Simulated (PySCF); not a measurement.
Input for PySCF:
```python
from pyscf import gto, scf, dft

mol = gto.M(
    atom='''
Te   -0.000000   -0.000000   -1.300999
Te    0.000000    0.000000    1.300999
''',
    basis='def2-svp',
    ecp={'Te': 'def2-svp'},
    charge=0,
    spin=2,
    verbose=4,
)

mf = dft.UKS(mol)
mf.xc = 'lda,vwn'
mf.kernel()
mf.analyze()
```

Question: What is the computed dipole moment (PySCF with SVWN5/def2-SVP)?

Answer: 0.00 D

Question: Predict the number of basis functions from SVWN5/def2-SVP.

Answer: 52

Question: Estimate the <S^2> that SVWN5/def2-SVP returns for this input.

Answer: 2.001

Question: Estimate the nuclear repulsion energy that SVWN5/def2-SVP returns for this input.

Answer: 117.1431 Eh

These values belong to the state on which the SCF converged, which isn't shown to be the lowest.
